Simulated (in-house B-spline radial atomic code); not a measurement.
## Removing one electron from At VIII (At7+)

Closed shell [Xe] 4f14 5d10. Computed with an all-electron radial atomic-structure program (B-spline basis): Koopmans values of Dirac-Hartree-Fock plus a diagonal self-energy, in second order or with its direct term screened (direct RPA, with the hole-particle interaction, or full time-dependent Hartree-Fock), linearised in energy; no-pair Dirac-Coulomb Hamiltonian, finite nucleus. Shifts add to the Koopmans value (the ΔSCF shift is orbital relaxation alone); the final value takes TDHF screening with Breit and QED.

Command:
```bash
python run_mb.py task.json out
```
Settings (nuclear radius in fm, box in bohr, cutoff in hartree):
```
basis_form          2
Z                   85
core_configuration  [Xe] 4f14 5d10
rms_radius          5.53912
mass_number         210
speed_of_light      137.036
box_radius          8.943
lmax                7
intervals           61
virtual_cutoff      28900.0
```

Cost of the run: 2.8 min on 1 thread of Intel(R) Xeon(R) 6975P-C, on a shared host.

Energies in eV:

```
subshell  Koopmans  ΔSCF shift  second order  direct RPA  hole-particle   TDHF  Breit + QED   final
   5d5/2    131.32      -1.164             ?           ?              ?      ?            ?       ?
   5d3/2    135.63      -1.291         0.003       0.328          0.153  0.162       -0.051  135.74
```

**Question.** What does the self-energy do to 5d5/2?

**Answer.** It shifts the removal energy by 0.049 eV in second order, 0.359 with direct RPA, 0.201 with the hole-particle term and 0.212 with TDHF screening (quasi-particle weight 0.977); Breit and QED add 0.009 eV. The final value is 131.54 eV, against 130.1 ± 2.1 eV (NIST, tabulated theory).
